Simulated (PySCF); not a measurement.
beryllium atom (Be), singlet.

Input for PySCF:
```python
from pyscf import gto, scf, dft

mol = gto.Mole()
mol.atom = '''
    Be    0.00000000    0.00000000    0.00000000
'''
mol.basis = 'def2-svp'
mol.verbose = 4
mol.build()

mf = dft.RKS(mol)
mf.xc = 'pbe0'
mf.kernel()
mf.analyze()
```

Problem. What does this run give for the HOMO-LUMO gap, number of basis functions, total energy, dipole moment?

Solution. 
| Property | Result |
|---|---|
| HOMO-LUMO gap | 5.21 eV |
| number of basis functions | 9 |
| total energy | -14.618549 Ha |
| dipole moment | 0.00 D |
